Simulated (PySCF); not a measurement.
# A series of derivatives of C#CC=CCF

Parent skeleton `[CH:1]#[C:2][CH:3]=[CH:4][CH2:5][F:6]`; one hydrogen on atom 1 is replaced by X. Hydrogens on one atom are averaged.

PySCF 2.14 calculation with GIAO PBE0/pcSseg-1 shieldings and GFN2-xTB geometry; one computed conformer, non-relativistic, one averaged value for each set of equivalent atoms, in vacuum.

Shifts are taken against calculated references (same method and geometry level): ¹³C, ¹H against TMS; ¹⁹F vs CFCl3.

Parent (X = H): C1 89.7, C2 86.2, C3 114.4, C4 149.9, C5 86.7, F6 -260.7, H(C3) 6.12, H(C4) 6.34, H(C5) 5.43 ppm. Effects are Δδ = δ(X) − δ(H), positive for deshielding.

Problem. Order these by the shift of C1, most shielded first.
A. X = CH2F
B. X = propynyl
C. X = vinyl
D. X = cPr
E. X = CH3
F. X = CF3

Solution. B (-1.1 ppm), F (+4.3 ppm), E (+8.6 ppm), C (+11.4 ppm), A (+13.4 ppm), D (+25.3 ppm).

Problem. Order these by the shift of H(C3), most shielded first.
A. X = iPr
B. X = C2H5
C. X = vinyl

Solution. A (-0.31 ppm), C (-0.15 ppm), B (+0.00 ppm).

Unscaled 19F shifts against computed CFCl3 carry errors that often reach 10 to 50 ppm.

Timing: 10 timed runs behind this (PBE0/pcSseg-1 NMR shielding; inputs of 11 to 20 atoms) needed 24 to 70 s of wall time each (median 46 s), on one thread of Arm Neoverse N1. The hosts were shared, so the times are rough.
